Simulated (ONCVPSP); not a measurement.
## How hard is this Es (Z = 99) ONCV potential?

* Element: einsteinium
* Generator: ONCVPSP 4.0.1
* Type: optimised norm-conserving Vanderbilt (ONCV)
* Functional: PBE
* Relativity: scalar-relativistic
* Frozen core: [Xe] 4f14 5d10 6s2
* Valence charge: 19
* Reference configuration: 5f11 6p6 7s2
* Partial waves: 7s: rc 3.30 bohr, ncon 4, nbas 7, qcut 2 1/bohr, 2 projectors, debl 0.4 Ha; 6p: rc 2.35 bohr, ncon 4, nbas 7, qcut 6.1 1/bohr, 2 projectors, debl 2 Ha; d scattering state at 0.02 Ha: rc 3.45 bohr, ncon 4, nbas 7, qcut 2.8 1/bohr, 2 projectors, debl 1.9 Ha; 5f: rc 1.00 bohr, ncon 4, nbas 8, qcut 9.7 1/bohr, 2 projectors, debl 3.8 Ha
* Local potential: polynomial inside 0.65 bohr (lpopt 3, dvloc0 0 Ha)
* Core correction: Teter function, fcfact 1.75, rcfact 1.75

In the d channel the program set the typed energies aside and used -0.023, 1.877 Ha.

Question: For each optimised wave give the share of its norm inside rc, the residual kinetic energy above qcut (Ha) and the cutoffs (Ha) for errors of 10, 1, 0.1 and 0.01 mHa per electron.

Answer:

| wave | norm inside rc | residual KE | 10 mHa | 1 mHa | 0.1 mHa | 0.01 mHa |
| --- | --- | --- | --- | --- | --- | --- |
| 7s | 0.380 | 1.3e-03 | 1.2 | 2.3 | 8.6 | 11.0 |
| s projector 2 | 0.235 | 2.6e-03 | 1.5 | 2.8 | 8.1 | 14.9 |
| 6p | 0.894 | 2.6e-07 | 4.7 | 10.1 | 13.3 | 15.6 |
| p projector 2 | 0.127 | 3.4e-06 | 4.7 | 11.5 | 15.1 | 17.4 |
| d projector 1 | 0.472 | 2.0e-03 | 3.0 | 4.5 | 13.0 | 15.7 |
| d projector 2 | 0.235 | 6.0e-02 | 5.3 | 15.2 | 18.9 | 21.4 |
| 5f | 0.467 | 7.1e-02 | 138.2 | 257.5 | 295.1 | 438.4 |
| f projector 2 | 0.058 | 3.0e-02 | 54.1 | 100.0 | 302.8 | 360.1 |

The occupied waves need 258 Ha and 295 Ha for 1 and 0.1 mHa. Note: ghosts flagged at negative energy: s at -1015.7 eV, s at -334.1 eV, p at -472.9 eV, d at -274.4 eV; GHOST(+) flagged for s at 25.7 eV, d at 138.0 eV. A true bound ghost makes a file unfit for plane-wave use.

Run time: the ONCVPSP run behind this took 6.8 s of wall time on one thread (processor not recorded).
